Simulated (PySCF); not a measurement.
H₄Al₂Br₂, singlet, geometry from GFN2-xTB (such geometries of metal compounds can be far from the true shape). Base run: DF-B3LYP/cc-pVDZ (PySCF).

The PySCF input:
```python
from pyscf import gto, scf, dft

mol = gto.Mole()
mol.atom = '''
    Al    1.642030    0.015782   -0.011397
    Al   -1.641983   -0.015893   -0.016735
    Br   -0.017281    1.791760   -0.000590
    H     2.325849    0.027840    1.361027
    H     2.294205    0.016537   -1.399847
    Br    0.017259   -1.791708    0.013686
    H    -2.330365   -0.017070    1.353459
    H    -2.289535   -0.027675   -1.407297
'''
mol.basis = 'cc-pvdz'
mol.charge = 0
mol.spin = 0
mol.verbose = 4
mol.max_memory = 1800
mol.build()

mf = dft.RKS(mol)
mf.xc = 'b3lyp'
mf = mf.density_fit(auxbasis='def2-universal-jkfit')
mf.kernel()
```

The job was repeated with other settings on one machine. Differences are taken from the largest basis of the cc-pVXZ family in the series, which isn't the basis-set limit (cc-pVQZ: -5635.938037 Eh). The cheapest run took around 10 core-seconds (rough).

```json
[
 {"setting": "cc-pVDZ", "basis functions": "110", "cost, times the cheapest (rough)": "1", "difference in total energy (mEh)": "199.71"},
 {"setting": "cc-pVTZ", "basis functions": "210", "cost, times the cheapest (rough)": "2", "difference in total energy (mEh)": "18.26"},
 {"setting": "cc-pVQZ", "basis functions": "374", "cost, times the cheapest (rough)": "4", "difference in total energy (mEh)": "reference"}
]
```

Times come from a shared machine, hold the start-up and are rough. Total energies converge more slowly with the basis than energy differences do.
